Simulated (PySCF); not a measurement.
# What settings do to a single point of [Au(MeOH)2]+

The sound run of [Au(MeOH)2]+ (singlet) uses PySCF 2.14.0, RKS PBE0, Au def2-SVP with ECP60, O def2-SVP, H def2-SVP, C def2-SVP; non-relativistic Hamiltonian with scalar-relativistic core potentials where named; density fitting; no spin-orbit coupling, grid (50, 194), threshold 1e-8 Eh and 55 cycles, at the relaxed geometry:

```xyz
13

Au    0.0136    0.0000    0.0000
O     0.0533   -0.1091    2.0529
H    -0.6793   -0.5910    2.4614
C     0.5310    0.9453    2.9143
H     0.7135    0.5217    3.9106
H     1.4767    1.3030    2.4932
H    -0.1982    1.7659    2.9657
O     0.0533    0.1091   -2.0529
H    -0.6793    0.5910   -2.4614
C     0.5310   -0.9453   -2.9143
H     0.7135   -0.5217   -3.9106
H     1.4767   -1.3030   -2.4932
H    -0.1982   -1.7659   -2.9657
```

There Au1 has a Mulliken charge of 0.39 e and the dipole about the centre of mass is 0.92 D. Each run below changes one thing and starts from free metal ions and neutral atoms unless it says otherwise; with 55 cycles, smearing, a level shift and second-order steps follow where DIIS fails, and their cycles count. Energy shifts count from the sound run.

| change | outcome | cycles | energy shift (eV) | largest force component (eV/Å) | charge on Au1 (e) | dipole about the centre of mass (D) |
| --- | --- | --- | --- | --- | --- | --- |
| all coordinates × 1.05 | converged | 9 | 0.66 | 1.60 | 0.42 | 0.89 |
| grid (99, 590) | converged | 9 | -0.0005 | 0.01 | 0.39 | 0.92 |

One further run converged with energy shift (eV) 50.43, largest force component (eV/Å) 171.55, charge on Au1 (e) 0.99, dipole about the centre of mass (D) 2.40. Which change was it?
A. start from a density of up to 30 smeared cycles (not counted)
B. spin (2S) set to 8, limit 89 cycles
C. C4 put 1.1 Å from Au1, limit 91 cycles

C.

And the other changes listed?


```json
{"change": "spin (2S) set to 8, limit 89 cycles", "outcome": "converged", "cycles": "18", "energy shift (eV)": "28.87", "largest force component (eV/Å)": "3.55", "charge on Au1 (e)": "-0.73", "dipole about the centre of mass (D)": "2.08"}
{"change": "start from a density of up to 30 smeared cycles (not counted)", "outcome": "converged", "cycles": "6", "energy shift (eV)": "0.0000", "largest force component (eV/Å)": "0.01", "charge on Au1 (e)": "0.39", "dipole about the centre of mass (D)": "0.92"}
```

Unsound on purpose, so not properties of the compound: C4 put 1.1 Å from Au1, limit 91 cycles; spin (2S) set to 8, limit 89 cycles.

Forces carry noise of the integration grid, about 0.01 to 0.03 eV/Å.

Time and hardware: 7 timed runs behind this (inputs of 13 atoms) took 4.4 s to 2.5 min of wall time each (median 11 s), on 2 threads of Arm Neoverse V2. The hosts were shared with other jobs.
